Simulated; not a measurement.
Species: Db11+. Configuration: [Rn] 5f8. Method: scalar-relativistic Kohn-Sham, exchange-only LDA, spin-polarised, spherical densities, point nucleus; open shells are filled with parallel spins first (spin-orbit coupling, left out, can overturn this in heavy ions); computed with a radial shooting solver on a logarithmic mesh with Libxc functionals.

X-ray form factor f0, the Fourier transform of the density (f0(0) = 94):

sin(theta)/lambda (1/angstrom)  f0 (electrons)
0.05                                    93.476
0.1                                     91.946
0.15                                    89.534
0.2                                     86.420
0.25                                    82.818
0.3                                     78.942
0.4                                     71.101
0.5                                     63.936
0.6                                     57.829
0.8                                     48.428
1                                       41.511
1.25                                    34.963
1.5                                     29.874
2                                       22.116

Run time: the calculation behind this took 0.39 s of wall time on one thread (processor not recorded).
